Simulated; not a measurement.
A set of 12 reactions (ligand exchange), with CCSD(T)/CBS values in kJ/mol:

```
                                                                reaction      ΔE
                               `ClC[SiH2]Br` + HCl → `ClC[SiH2]Cl` + HBr    -4.8
                     `BN=CSC` + `C[SiH](O)Br` → `BO[SiH](C)Br` + `CSC=N`   -20.2
                                           `C=NBC` + NH₃ → `CBN` + `C=N`   -29.3
`N[CH]([SiH3])[SbH2]` + `N[SiH](O)F` → `N[SiH](F)[O][SbH2]` + `NC[SiH3]`   -32.1
         `N[SiH](O)Cl` + `O[Si](O)(F)F` → `O[SiH](Cl)O[Si](O)(F)F` + NH₃   -66.1
                   `CBBF` + `[SiH3]N[SiH3]` → `CBN([SiH3])[SiH3]` + `BF`  -146.0
                         `[NH2][Zn][Br]` + `OCO` → `OC[O][Zn][Br]` + NH₃   -42.2
    `[NH]=[Nb]([NH2])([F])[F]` + HCl → `[NH]=[Nb]([NH2])([F])[Cl]` + H–F    -6.4
                                             `BBCl` + H₂S → `SBCl` + BH₃   -90.0
                   `C[SiH](F)O[SiH2]O` + H–F → `C[SiH](F)F` + `O[SiH2]O`   -21.1
                                      `[SH][Au]` + H–F → `[F][Au]` + H₂S   168.4
          `O[SiH](O)/C=C\[SiH2]F` + HCl → `O[SiH](O)/C=C\[SiH2]Cl` + H–F    35.3
```

Gas-phase electronic energies from the program, PBE0-D4/def2-TZVP geometries. CCSD(T)/CBS adds triple-zeta CCSD(T) − MP2 to the extrapolated MP2 energy (def2 sets, frozen cores). This one scheme is used for every species. Double bonds are as drawn, so ΔE can hold a change between cis and trans. DFT in def2-TZVPP. B3LYP here is the variant with VWN-RPA as its local correlation; programs differ in this. Elements past krypton have def2 core potentials. For Au, Br, Nb, Sb outer-core shells are correlated without core-valence functions, which leaves a few kJ/mol of doubt a bond. Scalar relativity is left out up to krypton. Each species was taken in one conformer, which may not be the lowest. Close contacts that the SMILES don't draw, and that count in the energies: Zn···O 2.23 Å in `OC[O][Zn][Br]`.

Give the mean, mean absolute and largest difference (level minus CCSD(T)/CBS, kJ/mol) for: PBE-D4, r2SCAN-D4, B3LYP-D4, ωB97X-V, ωB97M-V, B2PLYP, r2SCAN, B3LYP, HF/def2-TZVPP, SCS-MP2/def2-TZVPP, CCSD/def2-TZVPP, CCSD(T)/def2-TZVPP, HF/def2-QZVPP, CCSD/CBS(def2). (Best estimate.)

The calculation gave: 
| level | mean | mean absolute | largest |
| --- | --- | --- | --- |
| PBE-D4 | 4.7 | 8.8 | 22.1 |
| r2SCAN-D4 | 1.9 | 6.7 | 14.4 |
| B3LYP-D4 | 0.8 | 7.1 | -19.9 |
| ωB97X-V | -1.4 | 7.5 | -33.2 |
| ωB97M-V | -1.2 | 5.5 | -26.8 |
| B2PLYP | 0.3 | 6.3 | -12.9 |
| r2SCAN | 2.1 | 7.6 | -14.6 |
| B3LYP | 2.1 | 11.8 | -24.4 |
| HF/def2-TZVPP | -6.1 | 13.6 | -40.9 |
| SCS-MP2/def2-TZVPP | -1.4 | 3.3 | -7.2 |
| CCSD/def2-TZVPP | -0.6 | 3.9 | -10.5 |
| CCSD(T)/def2-TZVPP | -0.6 | 2.4 | -6.5 |
| HF/def2-QZVPP | -6.7 | 14.6 | -43.2 |
| CCSD/CBS(def2) | 0.0 | 2.3 | 4.1 |

The largest T1 diagnostic in the set is 0.030, for `[F][Au]` (customary mark 0.02).

CCSD(T)/CBS is a level of theory with its own doubt, and the functionals carry their triple-zeta basis error, so these figures describe this set and don't rank the functionals.

Wall-clock times of runs on species here (2 to 15 atoms): PBE0-D4/def2-TZVPP single point (40 runs), 0.15 to 11 s each on 2 to 4 threads, plus one NVIDIA H100 GPU for 4 of the runs; B3LYP-D4/def2-TZVPP single point (40 runs), 0.25 to 16 s each on 2 to 4 threads, plus one NVIDIA H100 GPU for 4 of the runs; wB97X-V/def2-TZVPP single point (40 runs), 0.4 to 20 s each on 2 to 4 threads, plus one NVIDIA H100 GPU for 4 of the runs; CCSD(T)/def2-QZVPP single point (14 runs), 0.75 s to 5.5 min each on 2 threads, plus one NVIDIA H100 GPU for 4 of the runs; MP2/def2-QZVPP single point (24 runs), 3.9 to 39 s each on 2 to 4 threads, plus one NVIDIA H100 GPU for 5 of the runs; PBE0-D4/def2-TZVP vibrational analysis (32 runs), 1.2 s to 4 min each on 2 to 4 threads, plus one NVIDIA H100 GPU for 2 of the runs. They ran on various AMD EPYC, Arm Neoverse and Intel Xeon processors (where recorded). Some hosts and some GPUs were shared, so the times are rough. The program was a development build.
